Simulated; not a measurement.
All-electron atom: the seaborgium ion Sg5+ in [Rn] 5f14 6d1 (the NIST ground configuration).

Method: Dirac Kohn-Sham, PBE, spin-unpolarised, spherical densities, point nucleus; open shells fill j = l - 1/2 first; computed with a radial shooting solver on a logarithmic mesh with Libxc functionals.

Energy parts (eV):
part                       energy
total                 -1110862.22
kinetic                1519694.29
electron-nucleus      -3010965.07
Hartree                 397516.00
exchange-correlation    -17107.44

Orbitals (lengths in bohr, moments of r in powers of bohr):
| orbital | occ. | eigenvalue (eV) | <r> | <r^2> | <1/r> |
|---|---|---|---|---|---|
| 1s1/2 | 2 | -165995.4 | 0.01081 | 0.0001687 | 165.8 |
| 2s1/2 | 2 | -32890.39 | 0.04451 | 0.002426 | 43.44 |
| 2p1/2 | 2 | -31816.02 | 0.03519 | 0.001610 | 43.14 |
| 2p3/2 | 4 | -23819.53 | 0.04757 | 0.002764 | 26.91 |
| 3s1/2 | 2 | -8702.660 | 0.1172 | 0.01591 | 15.37 |
| 3p1/2 | 2 | -8222.979 | 0.1092 | 0.01408 | 15.21 |
| 3p3/2 | 4 | -6313.070 | 0.1313 | 0.02008 | 10.88 |
| 3d3/2 | 4 | -5614.952 | 0.1122 | 0.01479 | 10.78 |
| 3d5/2 | 6 | -5268.229 | 0.1184 | 0.01634 | 10.07 |
| 4s1/2 | 2 | -2439.468 | 0.2521 | 0.07199 | 6.554 |
| 4p1/2 | 2 | -2216.497 | 0.2487 | 0.07066 | 6.416 |
| 4p3/2 | 4 | -1684.639 | 0.2898 | 0.09545 | 4.943 |
| 4d3/2 | 4 | -1350.965 | 0.2821 | 0.09164 | 4.774 |
| 4d5/2 | 6 | -1260.700 | 0.2934 | 0.09890 | 4.521 |
| 4f5/2 | 6 | -821.4038 | 0.2738 | 0.08678 | 4.297 |
| 4f7/2 | 8 | -795.5042 | 0.2791 | 0.09003 | 4.203 |
| 5s1/2 | 2 | -632.4554 | 0.5054 | 0.2859 | 2.998 |
| 5p1/2 | 2 | -537.7929 | 0.5179 | 0.3015 | 2.875 |
| 5p3/2 | 4 | -392.8607 | 0.6019 | 0.4068 | 2.304 |
| 5d3/2 | 4 | -258.8890 | 0.6470 | 0.4751 | 2.091 |
| 5d5/2 | 6 | -237.9217 | 0.6740 | 0.5155 | 1.987 |
| 6s1/2 | 2 | -144.5313 | 1.074 | 1.286 | 1.281 |
| 6p1/2 | 2 | -113.8265 | 1.167 | 1.523 | 1.162 |
| 6p3/2 | 4 | -87.4978 | 1.394 | 2.169 | 0.9306 |
| 5f5/2 | 6 | -85.4164 | 0.8454 | 0.8423 | 1.549 |
| 5f7/2 | 8 | -81.6813 | 0.8673 | 0.8877 | 1.507 |
| 6d3/2 | 1 | -53.1117 | 1.771 | 3.528 | 0.7164 |
| 6d5/2 | 0 | -50.7576 | 1.848 | 3.840 | 0.6825 |

The highest occupied level is 6d3/2 at -53.112 eV. For comparison, the ionisation energy in NIST's Atomic Spectra Database is 59.3 eV (semi-empirical). In exact Kohn-Sham theory the highest level is minus the ionisation energy, but local and semilocal functionals leave it too shallow, through self-interaction and a potential that decays too fast; potentials with the right tail come closer.

Beside tabulated values, note that spin-unpolarised runs miss the spin-polarisation part of the exchange energy of open shells.

Timing: the run behind this took 0.27 s of wall time on one thread (processor not recorded).
